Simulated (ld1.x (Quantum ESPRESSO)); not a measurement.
**PBE PAW dataset for protactinium (Pa), scalar-relativistic all-electron reference.**

- Element: protactinium
- Generator: ld1.x (Quantum ESPRESSO) 7.5
- Type: PAW
- Functional: PBE
- Relativity: scalar-relativistic
- Frozen core: [Xe] 4f14 5d10
- Valence charge: 13
- Reference configuration: 5f2 6s2 6p6 6d1 7s2 7p0
- Partial waves: 6s (bound): rcut 1.90, rcutus 2.45 bohr; 7s (bound): rcut 1.90, rcutus 2.45 bohr; 6p (bound): rcut 3.00, rcutus 3.65 bohr; 7p (bound, empty): rcut 3.00, rcutus 3.65 bohr; 6d (bound): rcut 3.00, rcutus 3.85 bohr; 6d channel at 0.3 Ry: rcut 3.00, rcutus 3.85 bohr; 5f (bound): rcut 1.80, rcutus 2.15 bohr; 5f channel at 4.5 Ry: rcut 1.80, rcutus 2.15 bohr
- Local potential: all-electron potential smoothed inside 1.80 bohr (lloc = -2)
- Core correction: Bessel-smoothed model core inside 1.70 bohr
- Augmentation charge: BESSEL, radius 1.70 bohr

All-electron outer shells of the reference configuration (PBE, scalar-relativistic, ld1.x):

```tsv
shell	level (eV)	outermost node (bohr)	outermost maximum (bohr)
5p	-196.92	0.41	0.71
5d	-93.11	0.43	0.82
6s	-45.67	0.80	1.39
6p	-22.40	0.91	1.65
7s	-4.16	1.79	3.54
6d	-2.37	1.10	2.46
5f	-2.35	0.45	1.11
7p	-1.16	2.27	5.02
```

Results:

* Configuration tests: test run stopped at test 2 of 7 (negative rho)
* Lowest eigenvalue of the overlap operator: -3.25 (s channel); it is negative, so in a basis up to 400 Ry S is not positive definite and the file is unfit for use

The ghost test of this file was not conclusive. Its overlap operator is not positive definite in a basis up to 400 Ry (lowest eigenvalue s -3.25, p -0.26), so the file is unfit for use: the generalised eigenproblem breaks down once the basis is large enough, and its test numbers describe a broken file.

Generation and tests took about 1.6 s on one core of a shared server CPU.
